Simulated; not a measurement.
Isoelectronic series with 44 electrons, each ion in its NIST ground configuration. Method: Dirac Kohn-Sham, PBEsol, spin-unpolarised, spherical densities, point nucleus; open shells fill j = l - 1/2 first; computed with a radial shooting solver on a logarithmic mesh with Libxc functionals. Total energies (hartree) and orbital eigenvalues (hartree) (* marks an orbital that is empty in some or all of the ions):

| ion | configuration | E (hartree) | 5s1/2* | 4d5/2 | 4d3/2 | 4p3/2 |
|---|---|---|---|---|---|---|
| Ru | [Kr] 4d7 5s1 | -4529.23438 | -0.15650 | -0.18543 | -0.19724 | -1.66196 |
| Ag3+ | [Kr] 4d8 | -5312.30080 | -1.15007 | -1.59507 | -1.61974 | -3.49228 |
| Sn6+ | [Kr] 4d8 | -6166.49774 | -2.70705 | -3.89207 | -3.93690 | -6.25656 |
| I9+ | [Kr] 4d8 | -7092.58847 | -4.71238 | -6.85313 | -6.92581 | -9.69249 |
| Ba12+ | [Kr] 4d8 | -8091.7011 | -7.14282 | -10.43378 | -10.54364 | -13.75626 |
| Pr15+ | [Kr] 4d8 | -9165.1938 | -9.99021 | -14.61386 | -14.77199 | -18.43014 |
| Sm18+ | [Kr] 4d8 | -10314.6286 | -13.25274 | -19.38239 | -19.60180 | -23.70591 |
| Tb21+ | [Kr] 4d8 | -11541.7734 | -16.93217 | -24.73287 | -25.02866 | -29.57990 |
| Er24+ | [Kr] 4d8 | -12848.6175 | -21.03269 | -30.66122 | -31.05078 | -36.05097 |
| Lu27+ | [Kr] 4d8 | -14237.3945 | -25.56035 | -37.16490 | -37.66804 | -43.11959 |
| W30+ | [Kr] 4d8 | -15710.6132 | -30.52286 | -44.24236 | -44.88152 | -50.78736 |
| Ir33+ | [Kr] 4d8 | -17271.0974 | -35.92951 | -51.89271 | -52.69316 | -59.05669 |
| Hg36+ | [Kr] 4d8 | -18922.0349 | -41.79120 | -60.11555 | -61.10558 | -67.93065 |
| Bi39+ | [Kr] 4d8 | -20667.0389 | -48.12058 | -68.91088 | -70.12198 | -77.41284 |
| Rn42+ | [Kr] 4d8 | -22510.2256 | -54.93221 | -78.27892 | -79.74603 | -87.50733 |
| Ac45+ | [Kr] 4d8 | -24456.3126 | -62.24286 | -88.22012 | -89.98181 | -98.21857 |
| U48+ | [Kr] 4d8 | -26510.7449 | -70.07183 | -98.73507 | -100.8338 | -109.5514 |
| Am51+ | [Kr] 4d8 | -28679.8594 | -78.44149 | -109.8245 | -112.3067 | -121.5109 |
| Cf54+ | [Kr] 4d8 | -30971.1032 | -87.37786 | -121.4890 | -124.4058 | -134.1024 |
| Md57+ | [Kr] 4d8 | -33393.3268 | -96.91151 | -133.7295 | -137.1361 | -147.3316 |
| Rf60+ | [Kr] 4d8 | -35957.1904 | -107.0787 | -146.5465 | -150.5033 | -161.2041 |

Run times: 21 timed runs behind this took 0.11 to 2.9 s of wall time each (median 0.12 s), on one thread of Arm Neoverse V2. The hosts were shared with other jobs, which can slow a run.
